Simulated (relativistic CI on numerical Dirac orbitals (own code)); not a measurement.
**Np89+: sensitivity of the levels to the model**

Base calculation: Dirac-Coulomb-Breit CI, orbitals from a KLI potential per configuration, model QED, unscaled Slater integrals.

Configuration list (outside the closed core 1s2): 2s2, 2s.2p, 2p2, 2p.3s, 2p.3p, 2s.3s, 2s.3p, 2s.3d, 2s.4s, 2s.4p, 2s.4d, 2s.4f, 2s.5s, 2s.5p, 3s2, 2s.5d, 2s.5f, 2s.5g, 3s.3p, 3p2. Levels of other configurations are missing.

Variants: (1) valence Slater integrals scaled by 0.9; (2) Breit term removed; (3) non-relativistic limit. Shifts of the energy above 2s2 1S_0, in eV, for the lowest level and the first level of each name with at least 55 % of one term (blank where a level changes its place among those of its configuration and J or its character, or is not in the variant):

| Level | Base | Δ(1) | Δ(2) | Δ(3) |
| --- | --- | --- | --- | --- |
| 2s2 1S_0 | 0.0 | 0.0 | 0.0 | 0.0 |
| 2s.2p 3P°_0 | 267.9 | +1.8 | -41.8 | -109.0 |
| 2s.2p 3P°_1 | 308.5 | -3.4 | -29.4 | -149.6 |
| 2p2 3P_0 | 731.4 | -5.5 | -87.1 | -321.7 |
| 2s.2p 3P°_2 | 4618.8 | +2.3 | +17.9 | -4459.9 |
| 2s.2p 1P°_1 | 4743.6 | -9.5 | +10.0 | -4437.9 |
| 2p2 3P_1 | 5019.0 | +0.4 | -32.7 | -4609.3 |
| 2p2 1D_2 | 5035.1 | -2.9 | -15.4 |  |
| 2p2 3P_2 | 9393.2 | -1.1 | +23.5 |  |
| 2p2 1S_0 | 9486.9 | -8.7 | +3.6 | -8917.2 |
| 2s.3s 3S_1 | 19071.5 | -0.6 | +33.9 | -3405.2 |
| 2s.3s 1S_0 | 19124.3 | -5.3 | +29.8 | -3426.1 |
| 2s.3p 3P°_1 | 19188.8 | -1.9 | +24.2 |  |
| 2s.3p 3P°_0 | 19191.7 | -1.6 | +17.9 | -3445.0 |
| 2p.3s 3P°_0 | 19393.4 | -1.6 | -8.1 | -3528.7 |
| 2p.3s 3P°_1 | 19396.6 | -2.4 | -4.3 | -3531.9 |
| 2p.3p 3D_1 | 19461.5 | +0.9 | -13.1 |  |
| 2p.3p 3P_0 | 19546.4 | -7.0 | -21.5 | -3602.7 |
| 2s.3p 3P°_2 | 20482.0 | -1.8 | +35.0 | -4735.4 |
| 2s.3p 1P°_1 | 20491.8 | -2.8 | +34.8 |  |
| 2s.3d 3D_1 | 20523.7 | -1.4 | +38.0 | -4735.4 |
| 2s.3d 3D_2 | 20528.6 | -2.3 | +43.9 | -4740.4 |

At this charge energies of transitions that change n are usually good to better than 1 %, and those within a shell (Δn = 0) to a few per cent.

Ionisation energy from one configuration of each of the two ions, the ground ones as tabulated or assumed: base 33250.2 eV; Breit term removed 33294 eV. The NIST ASD value (theoretical) is 33300 ± 300 eV.

LS names give the leading component of a level, which can be under half, so a name can repeat, a term be missing and a line seem to break the LS rules.

Time and hardware: 4 timed runs behind this needed 0.28 to 1.4 s of wall time each, on one thread (processor not recorded).
